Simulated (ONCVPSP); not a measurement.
At (Z = 85): variants of one ONCV potential

Base potential:

```json
{
  "Element": "At (Z = 85)",
  "Generator": "ONCVPSP 4.0.1",
  "Type": "optimised norm-conserving Vanderbilt (ONCV)",
  "Functional": "LDA (Perdew-Wang 92)",
  "Relativity": "scalar-relativistic",
  "Frozen core": "[Kr] 4d10 4f14",
  "Valence charge": "25",
  "Reference configuration": "5s2 5p6 5d10 6s2 6p5",
  "Partial waves": "5s+6s: rc 1.50 bohr, ncon 3, nbas 6, qcut 10.4 1/bohr, 2 projectors; 5p+6p: rc 1.60 bohr, ncon 4, nbas 7, qcut 10 1/bohr, 2 projectors; 5d: rc 1.05 bohr, ncon 4, nbas 8, qcut 8.6 1/bohr, 2 projectors, debl 0.6 Ha",
  "Local potential": "polynomial inside 0.65 bohr (lpopt 5, dvloc0 0 Ha)",
  "Core correction": "Teter function, fcfact 5, rcfact 1.1"
}
```

In the d channel the program set the typed energies aside and used -1.460, 0.250 Ha.

All-electron outer shells of the reference configuration (LDA (PZ), scalar-relativistic, ld1.x):

| shell | level (eV) | outermost node (bohr) | outermost maximum (bohr) |
| --- | --- | --- | --- |
| 4d | -488.52 | 0.18 | 0.37 |
| 4f | -194.85 | – | 0.33 |
| 5s | -186.73 | 0.43 | 0.74 |
| 5p | -116.90 | 0.46 | 0.81 |
| 5d | -39.73 | 0.49 | 0.97 |
| 6s | -19.66 | 0.93 | 1.70 |
| 6p | -6.85 | 1.07 | 2.16 |

Cutoffs, loose and tight: the cutoffs (Ha) at which the residual kinetic energy of the hardest occupied pseudo-wave falls to 1 and 0.1 mHa per electron. They do not see the model core or the augmentation charge, which bear on the density cutoff. Test errors are all-electron minus pseudo excitation energies from the reference, over the configurations 5s2 5p6 5d10 6s2 6p4; 5s2 5p6 5d10 6s2 6p3; 5s2 5p6 5d10 6s2 6p2; 5s2 5p5 5d10 6s2 6p5. A dash means not determined; rows that change the core or the reference have their own tests.

A true bound ghost makes a file unfit for plane-wave use even where its test errors are small: the radial tests pick states by their node count and pass the ghost by.

```csv
change,outcome,"cutoff, loose","cutoff, tight",bound ghosts,GHOST(+) flags above zero,largest test error (meV)
base,"generated, projector energies reset by the program",33 Ha,165 Ha,"s, p",none,-316
"core correction Teter function, fcfact 2.1, rcfact 1.1","generated, projector energies reset by the program",33 Ha,165 Ha,"s, p",none,-310
"local potential polynomial inside 0.95 bohr (lpopt 4, dvloc0 0 Ha)","generated, projector energies reset by the program",33 Ha,165 Ha,none,s,-297
d: rc 1.1,"generated, projector energies reset by the program",33 Ha,118 Ha,"s, p",none,-313
s: rc 1.4,"generated, projector energies reset by the program",36 Ha,165 Ha,"s, p",none,-316
```

**Question.** What comes out with this change to the base: functional PBE?

**Answer.** outcome: generated, projector energies reset by the program; cutoff, loose: 33 Ha; cutoff, tight: 171 Ha; bound ghosts: s, p; GHOST(+) flags above zero: none; largest test error (meV): -316.

**Question.** What comes out with this change to the base: s: qcut 14.8?

**Answer.** outcome: generated, projector energies reset by the program; cutoff, loose: 38 Ha; cutoff, tight: 165 Ha; bound ghosts: s, p; GHOST(+) flags above zero: none; largest test error (meV): -318.

Time and hardware: 7 timed runs behind this took 3.5 to 3.8 s of wall time each (median 3.5 s), on one thread (processor not recorded).
